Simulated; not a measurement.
trans-TcCl(PEt3)(CO)4 (C10H15ClO4PTc), relaxed as a singlet with RKS r2SCAN-D4/def2-SVP, starting from the GFN2-xTB geometry. Force threshold 0.03 eV/Å.

In the def2 sets Tc takes a core potential; there is no spin–orbit coupling. Another isomer (singlet) lies 0.46 eV lower at PBE0-D4/def2-TZVP; other spin states weren't run for this one.

Start:

```
atom   x (Å)   y (Å)   z (Å)
  C1   1.594  -0.468  -0.779
  C2   1.533  -1.933  -1.188
  C3  -1.114   0.105  -1.678
  C4  -0.557   0.640  -2.993
  C5   0.359   1.991  -0.096
  C6   1.329   2.333   1.027
  C7  -0.855  -2.663   1.220
  C8  -1.386   0.894   2.672
  C9   0.713  -0.924   2.709
 C10  -2.816  -0.782   1.077
Cl11  -2.001  -1.807   3.828
 O12  -0.865  -3.781   0.997
 O13  -1.684   1.828   3.254
 O14   1.694  -1.011   3.287
 O15  -3.896  -0.799   0.710
 P16  -0.027   0.186  -0.183
Tc17  -1.009  -0.810   1.805
 H18   1.937   0.155  -1.610
 H19   2.298  -0.350   0.050
 H20   0.831  -2.086  -2.004
 H21   2.514  -2.274  -1.513
 H22   1.221  -2.548  -0.346
 H23  -2.023   0.651  -1.406
 H24  -1.395  -0.947  -1.788
 H25  -0.328   1.700  -2.926
 H26   0.341   0.105  -3.292
 H27  -1.300   0.509  -3.777
 H28   0.770   2.316  -1.056
 H29  -0.595   2.504   0.064
 H30   2.315   1.919   0.832
 H31   1.428   3.412   1.123
 H32   0.972   1.936   1.977
```

```csv
step,energy (eV),largest force component (eV/Å),SCF passes
1,-42787.8995,1.219,26
2,-42788.0364,0.336,23
3,-42788.0541,0.149,22
4,-42788.0581,0.068,23
5,-42788.0616,0.044,22
6,-42788.0632,0.088,22
7,-42788.0644,0.118,22
8,-42788.0660,0.108,22
9 (rejected),-42788.0655,0.424,29
10,-42788.0693,0.114,22
11,-42788.0709,0.191,22
12,-42788.0718,0.213,22
13,-42788.0736,0.152,22
14,-42788.0744,0.131,21
15,-42788.0753,0.044,22
16,-42788.0755,0.025,25
```

Force components are those of the run's own axes.

End:

Cartesian coordinates in Å:
```
C 1.594 -0.398 -0.654
C 1.662 -1.885 -0.986
C -1.108 0.002 -1.677
C -0.492 0.434 -3.003
C 0.169 2.031 -0.045
C 1.250 2.462 0.942
C -1.106 -2.613 0.924
C -1.144 0.820 2.862
C 0.758 -1.204 2.506
C -2.866 -0.458 1.109
Cl -2.032 -1.957 3.761
O -1.187 -3.668 0.478
O -1.246 1.742 3.537
O 1.809 -1.411 2.922
O -3.926 -0.234 0.728
P -0.082 0.199 -0.146
Tc -1.039 -0.828 1.770
H 1.923 0.218 -1.510
H 2.275 -0.163 0.181
H 0.945 -2.170 -1.772
H 2.668 -2.154 -1.343
H 1.452 -2.506 -0.103
H -2.041 0.558 -1.473
H -1.404 -1.061 -1.710
H -0.180 1.490 -2.997
H 0.386 -0.176 -3.266
H -1.224 0.318 -3.818
H 0.398 2.411 -1.056
H -0.812 2.450 0.240
H 2.255 2.175 0.596
H 1.245 3.556 1.064
H 1.100 2.020 1.939
```

By distances, no bond broke or formed. The bond that changes most is P16–Tc17, from 2.43 to 2.38 Å (atoms count from 1).

No frequencies were taken in this run, so the end may be a saddle point.

Hardware: 2 threads of AMD EPYC 7R13 on a shared host and a share (18 GiB) of an NVIDIA H100 80GB HBM3. Wall time 60 s, peak host memory 1.1 GiB.
